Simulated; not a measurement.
```yaml
crystal:
  periodic: [false, false, false]
  atoms:
    - {symbol: Mg, position_ang: [1.034081, -0.171700, -1.064759]}
    - {symbol: Mg, position_ang: [-1.179397, -2.586033, -0.171580]}
    - {symbol: Mg, position_ang: [-1.254506, 0.788579, 0.192190]}
    - {symbol: Mg, position_ang: [1.618277, 1.357510, 1.909558]}
    - {symbol: Te, position_ang: [0.845471, 2.542939, -0.403470]}
    - {symbol: Te, position_ang: [0.423745, -1.185564, 1.676947]}
    - {symbol: Te, position_ang: [-1.487671, -0.745722, -2.138897]}
basis:
  gaussian: {orbitals: def2-TZVP, initial_orbitals: start.molden}
total_charge: 1
magnetization: {spin_polarized: true, initial_magnetization: 1}
hamiltonian: {xc: {name: wB97X-V}}
scf: {omitted_lower_state_checks: [starts]}
output: {orbitals: {seedname: orbitals}}
```

The file start.molden holds the orbitals of an earlier run on this structure, at another level or in another basis.

```sh
$ dft run in.yaml --threads 4 --pin off --events-out ev --progress --plain --max-ram 4787MiB
```

(1) Does this run fit into the memory that it is given?

Results:

(1) No. It has 278 basis functions, and the program plans for 7 GiB where 5 GiB are given.

The wB97X-V/def2-TZVP single point behind this (7 atoms in its input) lasted 4.6 s of wall time on 4 threads of Arm Neoverse V1. The host was shared with other jobs. The program was a development build.
